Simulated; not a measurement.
The mean radii <r> (bohr) of the occupied orbitals of an atom or ion are listed with their occupations. Method: Dirac Kohn-Sham, AM05, spin-unpolarised, spherical densities, finite nucleus; Fermi nuclear charge, rms radius of each element as measured or else 0.836 A^(1/3) + 0.57 fm; computed with a radial shooting solver on a logarithmic mesh with Libxc functionals.

orbital  occ.       <r>
1s1/2       2  0.009160
2s1/2       2   0.03750
2p1/2       2   0.02866
2p3/2       4   0.04281
3s1/2       2    0.1001
3p1/2       2   0.09196
3p3/2       4    0.1172
3d3/2       4   0.09965
3d5/2       6    0.1063
4s1/2       2    0.2149
4p1/2       2    0.2097
4p3/2       4    0.2554
4d3/2       4    0.2463
4d5/2       6    0.2581
4f5/2       6    0.2369
4f7/2       8    0.2423
5s1/2       2    0.4223
5p1/2       2    0.4269
5p3/2       4    0.5147
5d3/2       4    0.5397
5d5/2       6    0.5648
6s1/2       2    0.8446
6p1/2       2    0.8901
5f5/2       6    0.6348
5f7/2       8    0.6496
6p3/2       4     1.108
6d3/2       4     1.363
6d5/2       6     1.459
7s1/2       2     1.981
7p1/2       2     2.364
7p3/2       2     3.440

Name the element and its charge. Open shells, if any, fill j = l - 1/2 first.

Answer. Z = 116, livermorium, charge 0: Lv in [Rn] 5f14 6d10 7s2 7p4. The 1s radius gives Z: for a bare nucleus <r> = (2 gamma + 1)/(2Z) with gamma = sqrt(1 - (Z/c)^2), 0.0089 bohr for Z = 116, and screening makes it slightly larger (0.009160 here). The occupations add up to 116, and the charge is Z minus that.

Cost: the run behind this took 0.31 s on one thread (processor not recorded).
